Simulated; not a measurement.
Polarisability of the radon ion Rn6+, [Hg], at imaginary frequency. Method: scalar-relativistic Kohn-Sham, exchange-only LDA, spin-polarised, spherical densities, finite nucleus; Fermi nuclear charge, rms radius 5.6915 fm; computed with a radial shooting solver on a logarithmic mesh with Libxc functionals. Response by self-consistent Sternheimer equations with the Hartree and adiabatic exchange-only LDA kernel, the relativistic mass of each level held fixed and spin-orbit coupling left out.

| w (hartree) | alpha1(iw) (bohr^3) | alpha2(iw) (bohr^5) |
|---|---|---|
| 0.00266 | 4.580 | 7.761 |
| 0.0143 | 4.579 | 7.760 |
| 0.0360 | 4.573 | 7.757 |
| 0.0697 | 4.557 | 7.747 |
| 0.118 | 4.514 | 7.721 |
| 0.186 | 4.422 | 7.663 |
| 0.280 | 4.244 | 7.543 |
| 0.413 | 3.931 | 7.306 |
| 0.605 | 3.451 | 6.857 |
| 0.892 | 2.830 | 6.071 |
| 1.35 | 2.152 | 4.858 |
| 2.12 | 1.487 | 3.342 |
| 3.59 | 0.8593 | 1.877 |
| 6.94 | 0.3579 | 0.7638 |
| 17.5 | 0.09080 | 0.1616 |

Static values: alpha1 = 4.580 bohr^3 (0.6786 angstrom^3; uncoupled 8.349), alpha2 = 7.761 bohr^5, alpha3 = 32.55 bohr^7. C6 = 20.98, C8 = 209.0, triple-dipole C9 = 64.10 atomic units. One-pole (London) frequency 4 C6 / (3 alpha1^2) = 1.334 hartree, against 3.092 for minus the highest occupied eigenvalue.

The run behind this took 1.3 s of wall time on one thread (processor not recorded).
